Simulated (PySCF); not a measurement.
**Structure elucidation problem**

An unknown has the formula C4H8N2Si2. Its calculated NMR data are:

¹H NMR (600 MHz, computed): δ 5.04 (s, 2H), 4.70 (s, 2H), 2.81 (s, 3H), -0.06 (br s, 1H).

¹³C{¹H} NMR (computed): δ 124.2 (C), 121.5 (C), 104.3 (C), 31.8 (CH3).

- PBE0/pcSseg-1 with gauge-including orbitals
- geometry: GFN2-xTB
- program: PySCF
- fast rotation and ring inversion assumed for equivalent nuclei, one computed conformer, no solvent model, no relativistic terms

Scale: ¹H, ¹³C vs TMS (reference shieldings calculated alike).

Question: Which candidate is it?
A. CC#C[SiH2][Si@@H](N)C#N
B. C=N[C@H]1[SiH2][C@@H](C#N)[SiH2]1
C. CN[SiH2]C#C[SiH2]C#N
D. C[SiH2]C([SiH3])(C#N)C#N

Answer: C. 

The formula gives 4 degrees of unsaturation (no ring in the answer). 4 carbon signals for 4 carbons: no two carbons are equivalent. Carbon types of the structure: 3 × C, 1 × CH3, leaving 5 H on heteroatoms. δC 124.2, 104.3: alkyne carbon. δC 121.5: nitrile carbon; this is the usual window of a C≡N carbon, which has no attached hydrogen. δC 31.8: methyl carbon bonded to N; the inductive effect lowers its shielding. δH 2.81: hydrogen on a methyl carbon bonded to N; its carbon carries N, which withdraws density. δH -0.06: hydrogen on a nitrogen bonded to C, Si; exchangeable; this is the value without hydrogen bonding to other molecules.

The others: CC#C[SiH2][Si@@H](N)C#N would give 4 signals for carbon-bound and other non-exchanging H, not 3; C[SiH2]C([SiH3])(C#N)C#N would give 3 carbon signals, not 4; C=N[C@H]1[SiH2][C@@H](C#N)[SiH2]1 would give 6 signals for carbon-bound and other non-exchanging H, not 3.

OH/NH shifts are gas-phase values; hydrogen bonding in solution moves them, usually downfield. Shifts are as computed. Against solution values, carbons near 30 ppm lie about +3 ppm off and those near 130 ppm about +5 ppm. Of 1309 compounds with measured shifts, 239 miss one by over three times the rms of a fit or turn the order of signals round; such compounds aren't used in these exercises. Multiplicities follow the n + 1 count of equivalent neighbours, as no J values were calculated; m marks all less simple cases, F and P coupling included.

Timing: 4 timed runs behind this (PBE0/pcSseg-1 NMR shielding; inputs of 16 atoms) took 32 to 70 s of wall time each, on one thread of Arm Neoverse N1 or Arm Neoverse V1. The hosts were shared, so the times are rough.
